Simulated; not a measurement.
Results of a calculation; reference values are marked as such.
Rf4+, configuration [Hg] 5f14 6p5 7p1 (not the ground configuration).

Code: a radial shooting solver on a logarithmic mesh with Libxc functionals. Model: scalar-relativistic Kohn-Sham, LDA (Slater exchange, VWN5 correlation), spin-polarised, spherical densities, finite nucleus; open shells are filled with parallel spins first (spin-orbit coupling, left out, can overturn this in heavy ions); Fermi nuclear charge, rms radius 5.95 fm (estimated from 0.836 A^(1/3) + 0.57 fm).

Energy parts (hartree):
part                       energy
total                 -38438.1801
kinetic                48055.3689
electron-nucleus      -99780.0040
Hartree                13859.5555
exchange-correlation    -573.1006

Orbitals (lengths in bohr, moments of r in powers of bohr; r(90%) holds 90 % of the orbital's charge):
| orbital | occ. | eigenvalue (hartree) | r(90%) | <r^2> |
|---|---|---|---|---|
| 1s up | 1 | -5790.937 | 0.0212 | 0.0001814 |
| 1s down | 1 | -5790.934 | 0.0212 | 0.0001814 |
| 2s up | 1 | -1139.393 | 0.0742 | 0.002663 |
| 2s down | 1 | -1139.391 | 0.0742 | 0.002663 |
| 2p up | 3 | -898.6596 | 0.0752 | 0.002578 |
| 2p down | 3 | -898.6574 | 0.0752 | 0.002578 |
| 3s up | 1 | -299.8176 | 0.180 | 0.01715 |
| 3s down | 1 | -299.8161 | 0.180 | 0.01715 |
| 3p up | 3 | -234.7652 | 0.194 | 0.01950 |
| 3p down | 3 | -234.7636 | 0.194 | 0.01950 |
| 3d up | 5 | -188.7364 | 0.184 | 0.01646 |
| 3d down | 5 | -188.7349 | 0.184 | 0.01646 |
| 4s up | 1 | -82.90301 | 0.374 | 0.07727 |
| 4s down | 1 | -82.90072 | 0.374 | 0.07727 |
| 4p up | 3 | -61.76963 | 0.415 | 0.09399 |
| 4p down | 3 | -61.76718 | 0.415 | 0.09398 |
| 4d up | 5 | -44.23856 | 0.438 | 0.1014 |
| 4d down | 5 | -44.23599 | 0.438 | 0.1014 |
| 4f up | 7 | -26.95978 | 0.436 | 0.09411 |
| 4f down | 7 | -26.95736 | 0.436 | 0.09410 |
| 5s up | 1 | -20.94761 | 0.739 | 0.3081 |
| 5s down | 1 | -20.94317 | 0.739 | 0.3081 |
| 5p up | 3 | -14.05777 | 0.851 | 0.4037 |
| 5p down | 3 | -14.05315 | 0.851 | 0.4035 |
| 5d up | 5 | -7.92519 | 0.997 | 0.5376 |
| 5d down | 5 | -7.91852 | 0.997 | 0.5368 |
| 5f up | 7 | -2.33670 | 1.44 | 1.012 |
| 5f down | 7 | -2.32158 | 1.43 | 1.004 |
| 6s up | 1 | -4.53435 | 1.60 | 1.424 |
| 6s down | 1 | -4.50905 | 1.60 | 1.420 |
| 6p up | 3 | -2.87246 | 2.01 | 2.204 |
| 6p down | 2 | -2.84134 | 2.00 | 2.196 |
| 6d up | 0 | -1.51220 | 2.85 | 4.301 |
| 6d down | 0 | -1.47505 | 2.84 | 4.258 |
| 7s up | 0 | -1.47287 | 3.53 | 7.006 |
| 7s down | 0 | -1.42988 | 3.53 | 6.974 |
| 7p up | 1 | -1.08243 | 4.35 | 10.72 |
| 7p down | 0 | -1.03783 | 4.41 | 10.92 |

The highest occupied level is 7p up at -29.455 eV. The configuration is held as typed, so some empty levels lie below it. Summed over all electrons, <r^2> = 50.48 bohr^2, which gives a Langevin (diamagnetic) susceptibility term of -40 x 10^-6 cm^3/mol. The electron density at the nucleus is 1.941e+07 e/bohr^3 (large components only). The density falls to 0.001 e/bohr^3 at r = 4.12 bohr. The spin density at the nucleus is -27.81 e/bohr^3 (1s -4.99, 2s 1.65, 3s 1.55, 4s -0.08, 5s 0.91, 6s -26.86).

Run time: the run behind this took 0.57 s of wall time on one thread (processor not recorded).
